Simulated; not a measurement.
Program: an electronic-structure code. Geometries: PBE0-D4/def2-TZVP. ΔE: electronic, gas phase. CBS: MP2 limit from def2 TZ/QZ plus the TZ coupled-cluster correction, frozen cores. DFT in def2-TZVPP. B3LYP here is the variant with VWN-RPA as its local correlation; programs differ in this. Elements past krypton have def2 core potentials. For Sn outer-core shells are correlated without core-valence functions, which leaves a few kJ/mol of doubt a bond. Each species was taken in one conformer, which may not be the lowest.

`[BH2][SnH]([CH3])[SiH3]` + `N=[CH][AlH2]` → `N=[C]([AlH2])[SiH3]` + `[BH2][SnH2][CH3]`  (formal exchange of groups at the Si–Sn bond)

| level | ΔE (kJ/mol) | difference from CCSD(T)/CBS |
| --- | --- | --- |
| PBE-D4 | 45.6 | 0.7 |
| r2SCAN-D4 | 43.5 | -1.4 |
| PBE0-D4 | 46.9 | 2.0 |
| B3LYP-D4 | 41.8 | -3.1 |
| ωB97M-V | 38.9 | -6.0 |
| PBE | 45.9 | 1.0 |
| B3LYP | 42.5 | -2.4 |
| HF/def2-TZVPP | 40.2 | -4.7 |
| MP2/def2-TZVPP | 42.8 | -2.1 |
| SCS-MP2/def2-TZVPP | 40.4 | -4.5 |
| CCSD(T)/def2-TZVPP | 41.3 | -3.6 |
| MP2/def2-QZVPP | 44.6 | -0.3 |
| SCS-MP2/def2-QZVPP | 42.0 | -2.9 |
| HF/CBS(def2) | 39.4 | -5.5 |
| MP2/CBS(def2) | 46.4 | 1.5 |
| CCSD/CBS(def2) | 45.8 | 0.9 |
| CCSD(T)/CBS | 44.9 | 0 |

Largest T1 diagnostic among the species: 0.013.

CCSD(T)/CBS has its own doubt, a few kJ/mol and more with outer-core shells, so smaller differences from it don't rank the levels.

Wall times of runs on species here (7 to 13 atoms): PBE-D4/def2-TZVPP single point (4 runs), 1.4 to 3.2 s each on 2 to 4 threads; PBE0-D4/def2-TZVP vibrational analysis (3 runs), 42 s to 2.4 min each on 2 threads. They ran on various Arm Neoverse and Intel Xeon processors. The hosts were shared with other jobs. The program was a development build.
